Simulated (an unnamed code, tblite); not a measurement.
Cost and result up the ladder for the cluster Ge₅C (6 atoms). Charge 0, multiplicity 1. Geometry: PBE-D4/def2-SVP.

```xyz
6

Ge   -1.8456    0.2841    0.5363
Ge   -0.3991   -1.8792   -0.3118
Ge    0.2155    1.9227   -0.2121
Ge    0.5330   -0.1259    1.5231
Ge    1.7633   -0.2650   -0.7716
C    -0.2671    0.0632   -0.7638
```

The unnamed code on 4 threads of Intel Xeon 6975P-C on a shared host; xTB runs through tblite. Times are rough, summed over both states, and most runs start from the orbitals of an earlier one. PBE0-D4/def2-TZVP serves as the yardstick here, not as an exact answer. The other state is a triplet.

The xTB rows come from tblite. HOMO above LUMO, or a gap near zero within one spin, warns that the state may not be the lowest or that an electron is smeared out. The structure comes from a short search, and lower isomers may exist.

xTB has no spin-polarisation term.

```tsv
level	functions	wall time
GFN1-xTB	49	-
GFN2-xTB	49	-
PBE-D4/def2-TZVP	271	16 s
r2SCAN-D4/def2-TZVP (with forces)	271	42 s
PBE0-D4/def2-TZVP	271	50 s
```

Q: Estimate what each level gives for the vertical triplet (eV).

A: 
```
                            level  vertical triplet (eV)  difference from PBE0-D4/def2-TZVP (eV)                                  remarks
                         GFN1-xTB                   2.00                                   -0.50                                        –
                         GFN2-xTB                   2.26                                   -0.23                                        –
                 PBE-D4/def2-TZVP                   2.54                                    0.04  gap within one spin near zero (triplet)
r2SCAN-D4/def2-TZVP (with forces)                   2.51                                    0.01                                        –
                PBE0-D4/def2-TZVP                   2.50                                    0.00                                        –
```
